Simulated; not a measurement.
The numbers below are computed, except where a source is named.
The thorium ion Th76+, 14 electrons, occupied as [Ne] 3s2 3p2. Level of theory: scalar-relativistic Kohn-Sham, exchange-only LDA, spin-polarised, spherical densities, point nucleus; open shells are filled with parallel spins first (spin-orbit coupling, left out, can overturn this in heavy ions) (a radial shooting solver on a logarithmic mesh with Libxc functionals).

Radial electron density D(r) = 4 pi r^2 rho(r):

r (bohr)  D(r) (e/bohr)  spin D(r)
0.001179          24.55   0.000373
0.001452          31.95    0.00151
0.001802          41.47    0.00411
0.002236          53.00    0.00961
0.002753          65.92     0.0203
0.003417          80.78     0.0423
0.00424           96.14     0.0852
0.005263          110.4      0.167
0.006479          121.2      0.312
0.008042          127.1      0.578
0.009981          126.2       1.04
0.01239           119.2       1.77
0.01525           110.3       2.81
0.01893           105.2       4.21
0.02349           110.8       5.69
0.02916           128.0       6.64
0.0359            146.6       6.27
0.04455           151.4       4.08
0.05529           130.0       1.06
0.06808           91.62      0.111
0.08449           56.89       4.10
0.1049            43.13       12.0
0.1301            40.31       17.2
0.1602            31.06       14.8
0.1989            15.15       7.66
0.2468            4.167       2.23
0.3063           0.5788      0.331
0.3771          0.03997     0.0247
0.4681        0.0009443   0.000635

D(r) has 2 maxima, at r = 0.00871, 0.0418 bohr, and minima at 0.0191 bohr, inside which lie 1.93 electrons.

The calculation behind this needed 0.11 s on one thread (processor not recorded).
